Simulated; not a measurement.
Results of a calculation; reference values are marked as such.
Species: the barium ion Ba3+. Configuration: [Kr] 4d10 5s2 5p5. Code: a radial shooting solver on a logarithmic mesh with Libxc functionals. Model: scalar-relativistic Kohn-Sham, PW91, spin-polarised, spherical densities, point nucleus; open shells are filled with parallel spins first (spin-orbit coupling, left out, can overturn this in heavy ions).

Radial electron density D(r) = 4 pi r^2 rho(r):

r (bohr),D(r) (e/bohr),spin D(r)
0.001037,2.573,-0.00000708
0.001198,3.287,-0.00000887
0.001383,4.186,-0.0000110
0.001597,5.314,-0.0000135
0.001845,6.722,-0.0000163
0.00213,8.465,-0.0000192
0.00248,10.74,-0.0000220
0.002864,13.38,-0.0000237
0.003308,16.55,-0.0000230
0.00382,20.32,-0.0000177
0.004412,24.73,-0.00000386
0.005095,29.78,0.0000248
0.005884,35.46,0.0000784
0.006795,41.64,0.000173
0.007848,48.16,0.000334
0.009063,54.72,0.000599
0.01047,60.93,0.00102
0.01209,66.35,0.00169
0.01407,70.64,0.00277
0.01625,72.93,0.00432
0.01877,73.25,0.00654
0.02168,71.72,0.00963
0.02503,68.94,0.0137
0.02891,65.98,0.0189
0.03339,64.23,0.0250
0.03856,65.10,0.0314
0.04453,69.40,0.0371
0.05143,76.82,0.0404
0.0594,85.64,0.0397
0.0686,92.97,0.0334
0.07922,95.83,0.0220
0.09223,92.28,0.00758
0.1065,83.91,-0.00187
0.123,74.72,0.000307
0.1421,69.55,0.0185
0.1641,71.03,0.0486
0.1895,77.14,0.0764
0.2188,81.76,0.0828
0.2527,78.52,0.0586
0.2919,65.75,0.0186
0.3371,48.22,-0.000917
0.3893,33.96,0.0324
0.4496,28.23,0.112
0.5192,29.83,0.183
0.6044,32.88,0.176
0.698,31.63,0.0870
0.8061,25.69,-0.00204
0.931,18.11,0.0171
1.075,12.10,0.190
1.242,8.751,0.457
1.434,7.200,0.690
1.656,6.066,0.772
1.913,4.628,0.674
2.209,2.992,0.468
2.551,1.587,0.257
2.946,0.6793,0.111
3.43,0.2182,0.0349
3.961,0.05797,0.00909
4.574,0.01103,0.00170
5.283,0.001449,0.000208
6.101,0.0001291,0.0000167

D(r) has 4 maxima, at r = 0.0179, 0.0792, 0.224, 0.629 bohr, and minima at 0.0345, 0.148, 0.460 bohr, inside which lie 1.97, 11.17, 28.93 electrons.

Time and hardware: the calculation behind this needed 0.29 s on one thread (processor not recorded).
